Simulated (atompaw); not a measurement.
**How hard is this lead PAW (atompaw) potential?**

atompaw 4.2.0.5 input, output lines left out:

```
Pb 82
GGA-PBE scalarrelativistic loggrid 2001 logderivrange -4 5 226
6 6 5 4 0 0
6 0 1.5
6 1 2.5
0 0 0
c
c
c
c
c
v
c
c
c
c
v
c
c
v
c
2
2.80 2.20 2.35 2.20
y
-0.2
n
y
4.35
n
y
-0.35
n
custom rrkj gramschmidtortho sinc
3 0.5 troulliermartins
2.80
2.05
2.80
2.80
2.10
2.10
```

The pseudo-atom Hamiltonian at the reference potential is diagonalised in spherical Bessel functions j_l(qr) that vanish at 20 bohr, with q² up to the cutoff. All-electron valence levels (Ry): 6s -0.9267, 6p -0.2843, 5d -1.6202.

How do the lowest levels (Ry) of each channel move with the cutoff, and are there ghosts?

```
cutoff (Ry)     s #1     s #2     p #1    p #2     d #1    f #1    f #2  Σ f·Δε (mRy)
          8  -0.9267  -0.0459  -0.2841  0.0205  -1.2715  0.1033  0.2204        3487.2
         12  -1.0262  -0.9263  -0.2843  0.0205  -1.5335  0.1033  0.2203         867.2
         15  -2.6880  -0.9267  -0.2843  0.0205  -1.5817  0.1033  0.2203         385.0
         21  -5.6406  -0.9267  -0.2843  0.0205  -1.6172  0.1033  0.2203          29.4
         25  -5.9096  -0.9267  -0.2843  0.0205  -1.6193  0.1033  0.2203           8.9
         35  -5.9818  -0.9267  -0.2843  0.0205  -1.6198  0.1033  0.2203           3.4
         40  -5.9882  -0.9267  -0.2843  0.0205  -1.6201  0.1033  0.2203           1.0
         50  -5.9953  -0.9267  -0.2843  0.0205  -1.6201  0.1033  0.2203           0.6
        400  -5.9978  -0.9267  -0.2843  0.0205  -1.6202  0.1033  0.2203           0.0
```

Result: ghost state, extra bound levels that the all-electron valence spectrum of the same l lacks: s at -81.6 eV (a true bound ghost makes a file unfit for plane-wave use); 10 mRy is reached at 25 Ry and 1 mRy at 40 Ry.

The atompaw run behind this took 30 s of wall time on one thread (processor not recorded).
